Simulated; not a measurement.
Reactions of `OCCCCCO`.

Program: an electronic-structure code. Geometries: PBE0-D4/def2-TZVP. ΔE: electronic, gas phase. CCSD(T)/CBS is the MP2 limit (def2-TZVPP, def2-QZVPP) plus CCSD(T) − MP2 in def2-TZVPP, frozen cores. This one scheme is used for every species. DFT in def2-TZVPP. For As outer-core shells are correlated without core-valence functions, which leaves a few kJ/mol of doubt a bond. Scalar relativity is left out up to krypton. Each species was taken in one conformer, which may not be the lowest.

```
                                       reaction  MP2/CBS(def2) (eV)  ωB97X-V (eV)  r2SCAN-D4 (eV)
              `OCCCCCO` + H–F → `OCCCF` + `CCO`                0.52          0.26            0.25
                `OCCCCCO` + H₂ → `CCO` + `CCCO`               -0.61         -0.67           -0.68
       `OCCCCCO` + `CCCC` → `CCCCCCCCO` + CH₃OH                0.11          0.14            0.16
`OCCCCCO` + `C[SiH2]N` → `C[SiH2]NCO` + `CCCCO`                0.09          0.04            0.03
                `OCCCCCO` + H₂ → `CCCCCO` + H₂O               -1.17         -1.05           -1.06
    `OCCCCCO` + `[AsH3]` → `OCC[AsH2]` + `CCCO`               -0.16         -0.08           -0.10
        `OCCCCCO` + `OCCO` → `OCCOCCO` + `CCCO`                0.34          0.24            0.25
            `OCCCCCO` + `CC` → `CCCCCCCO` + H₂O               -0.59         -0.39           -0.40
```

(1) Give the CCSD(T)/CBS values in the same order. (Best estimate.)

Largest T1 diagnostic: 0.011, for `[AsH3]`.

## Answers

(1) The program gave: 0.42, -0.64, 0.12, 0.08, -1.13, -0.11, 0.30, -0.52 eV.

Wall times of runs on species here (2 to 27 atoms): PBE0-D4/def2-TZVPP single point (20 runs), 0.05 to 13 s each on 2 to 5 threads, plus one NVIDIA H100 GPU for 5 of the runs; PBE0-D4/def2-TZVP vibrational analysis (12 runs), 0.15 s to 3.7 min each on 2 to 4 threads. They ran on various AMD EPYC, Arm Neoverse and Intel Xeon processors (where recorded). Some hosts and some GPUs were shared, so the times are rough. The program was a development build.
